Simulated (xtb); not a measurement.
xtb was given this input:
```
$ xtb mol.xyz --gfn 2 --uhf 1 --opt --json

# file mol.xyz
2

Ge    -0.01469299     0.02742937    -0.40586060
F      0.02394796     0.02725355     1.43583761
```

Task: What does this run give for the dipole moment, total energy at the end of the optimisation?

Result: 
```json
{
  "dipole_moment": "3.12 D",
  "total_energy_at_the_end_of_the_optimisation": "-6.6753 Eh"
}
```
